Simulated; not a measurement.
Results at the PBE0-D4/def2-TZVP geometry: LUMO energy (PBE0/def2-TZVPP) -1.15 eV; HOMO–LUMO gap (B3LYP/def2-TZVPP) 5.46 eV; HOMO energy (PBE0/def2-TZVPP) -7.04 eV.

Which molecule gave them?
A. `CCSSCC`
B. `Cc1nccnc1C`
C. `I[As](I)I`
D. `C=CCCC=C`

B. The others give `I[As](I)I`: -2.94, 4.13, -7.47; `C=CCCC=C`: 0.18, 6.98, -7.25; `CCSSCC`: 0.00, 6.17, -6.64.

B3LYP here is the variant with VWN-RPA as its local correlation; programs differ in this.

Wall-clock times of runs on species here: PBE0-D4/def2-TZVP vibrational analysis (3 runs), 35 s to 2.4 min each. They ran on 2 to 4 threads of AMD EPYC 7R13 or Intel Xeon 6975P-C, plus one NVIDIA H100 GPU for 2 of the runs. Shared hosts and GPUs; development build.
